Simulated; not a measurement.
Results of a calculation; reference values are marked as such.
U46+, 46 electrons, occupied as [Kr] 4d10. Code: a radial shooting solver on a logarithmic mesh with Libxc functionals. Model: scalar-relativistic Kohn-Sham, LDA (Slater exchange, Perdew-Wang correlation), spin-polarised, spherical densities, point nucleus.

Unscreened Slater integrals over Kohn-Sham orbitals (eV). They are taken over the spin-up orbitals. Empty in this configuration: 5s.

F0(4d,4d): 76.645
F2(4d,4d): 38.982
F4(4d,4d): 26.546
F0(4d,4p): 76.545
F2(4d,4p): 39.119
G1(4d,4p): 48.656
G3(4d,4p): 31.163
F0(4d,4s): 78.547
G2(4d,4s): 39.115
F0(4d,3d): 98.280
F2(4d,3d): 29.091
F4(4d,3d): 14.632
G0(4d,3d): 9.1251
G2(4d,3d): 11.738
G4(4d,3d): 9.2829
F0(4d,5s): 54.288
G2(4d,5s): 6.4077
F0(4p,4p): 76.668
F2(4p,4p): 39.827
F0(4p,4s): 78.621
G1(4p,4s): 52.616
F0(4p,3d): 97.259
F2(4p,3d): 27.875
G1(4p,3d): 8.9349
G3(4p,3d): 9.0687
F0(4p,5s): 54.298
G1(4p,5s): 5.6805
F0(4s,4s): 80.828
F0(4s,3d): 101.14
G2(4s,3d): 9.7779
F0(4s,5s): 54.931
G0(4s,5s): 4.1505
F0(3d,3d): 179.83
F2(3d,3d): 92.030
F4(3d,3d): 59.307
F0(3d,5s): 61.992
G2(3d,5s): 3.1308
F0(5s,5s): 45.913

Cost: the calculation behind this took 0.31 s of wall time on one thread (processor not recorded).
